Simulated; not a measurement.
Trial structure: MoH4, multiplicity 3; pre-relaxed with r2SCANh/def2-TZVP with def2 ECPs. The geometry shown is the pre-relaxed one.

```xyz
5

Mo     0.2020    -0.1803     0.6181
H      1.5420     0.3646    -0.2314
H     -0.1204     1.2525    -0.1267
H     -1.2537     0.1115    -0.0937
H     -0.3698    -1.5482    -0.1664
```
Charge 0, spin multiplicity 3.

Task: Does this structure survive relaxation with CCSD(T)/def2-TZVP with def2 ECPs, unrestricted, no frozen orbitals, and what comes out?

Result: After 5 energy evaluations the energy has fallen by 0.06 kcal/mol and the intended bonds are there, in a shape that is four-coordinate with largest angles of 116° and 116°. The end point (Cs): first-order saddle, 218i cm⁻¹. The lowest imaginary mode moves mainly H3, H4, H2, H5. The symmetry of the start probably held the run here.
Followed downhill from there, the structure relaxes by a further 11.6 kcal/mol and now the bonds are those of the previous point, in a shape that is tetrahedral (now against before: sorted bond angles differing by up to 52°). The end point (Td): minimum.

Final geometry:
```xyz
5

Mo     0.0230     0.0232    -0.0012
H      1.5200     0.4143     0.6783
H     -0.1573     0.8353    -1.4720
H     -1.2130     0.4873     1.0536
H     -0.0578    -1.6441    -0.2648
```

No other multiplicity that converged ends lower. Frozen orbitals beyond the core potentials: 0. Spin–orbit coupling is left out, which matters for heavy atoms. At the first point: <S²> of the reference determinant is 2.17 against 2.00 for a pure state. At the end point: <S²> of the reference determinant is 2.11 against 2.00 for a pure state. Bonds are judged by distance (1.2 times the sum of covalent radii, 1.32 for bridging hydrogen, 1.5 where pieces are held stiffly; atoms across a flat four-ring of two O, N, S or halogen bridges, and doubly bridged s-block atoms, are not joined).
